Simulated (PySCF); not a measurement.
C3H6BBr.
Cartesian coordinates in Å at the PBE0-D3(BJ)/def2-SVP level; atoms count from 1:
```xyz
11
C3H6BBr angstrom
C      1.2079    0.2789    0.0390
C      0.0869   -0.3922    0.3055
C     -1.0931   -0.4891   -0.6044
B     -2.4857   -0.0011   -0.0973
Br    -2.8443    0.3682    1.7398
H      1.3491    0.8125   -0.9069
H      2.0278    0.3230    0.7602
H     -0.0065   -0.9047    1.2704
H     -0.8949   -0.0226   -1.5858
H     -1.3024   -1.5544   -0.8545
H     -3.4227    0.1202   -0.8467
```

The closed-shell ground state was solved at several levels (PySCF, density fitting, gas phase). The calculation is non-relativistic and has no spin–orbit coupling, an omission that weighs most on bromine.

| level | basis functions | total energy (Eh) | HOMO (eV) | LUMO (eV) | gap (eV) | dipole (D) |
| --- | --- | --- | --- | --- | --- | --- |
| mPW1PW91/pcSseg-2 | 291 | -2717.1927 | -7.45 | -1.46 | 5.99 | 1.25 |
| PBE0/def2-SVP | 118 | -2716.0450 | -7.34 | -1.35 | 5.99 | 1.16 |
| CAM-B3LYP/pcSseg-2 | 291 | -2717.0794 | -8.77 | -0.34 | 8.43 | 1.28 |
| KT2/pcSseg-2 | 291 | -2729.3945 | -6.31 | -2.43 | 3.88 | 1.12 |
| LDA/pcSseg-2 | 291 | -2712.1092 | -6.49 | -2.69 | 3.80 | 1.17 |

Q: What might wB97X-D/pcSseg-2 (291 basis functions) give for the same quantities?

A: Total energy -2717.0518 Eh, HOMO -9.29 eV, LUMO 0.42 eV, gap 9.71 eV, dipole 1.29 D.

Q: Over all these levels, which gives the widest orbital gap and which the narrowest?

A: wB97X-D/pcSseg-2 (range-separated hybrid) has the widest, 9.71 eV, and LDA/pcSseg-2 (LDA) the narrowest, 3.80 eV. The two share the basis. From the narrowest to the widest the HOMO moves by -2.80 eV and the LUMO by +3.11 eV.

Q: How far do the dipole and the HOMO energy spread over the levels?

A: The dipole runs from 1.12 to 1.29 D (mean 1.21 D) and the HOMO from -9.29 to -6.31 eV.

One conformer stands for the species.

The pairwise dispersion term of wB97X-D wasn't added to the energies; at a given geometry it leaves orbitals and properties as they are.

Wall time of the runs with 11 atoms in the input: PBE0/def2-SVP NMR shielding, 7.6 s; LDA/pcSseg-2 NMR shielding, 35 s; KT2/pcSseg-2 NMR shielding, 38 s; mPW1PW91/pcSseg-2 NMR shielding, 49 s; wB97X-D/pcSseg-2 NMR shielding, 76 s; CAM-B3LYP/pcSseg-2 NMR shielding, 84 s. They ran on one thread of Arm Neoverse V1 or Arm Neoverse V2. Each time covers all that its run computed. The hosts were shared with other jobs.
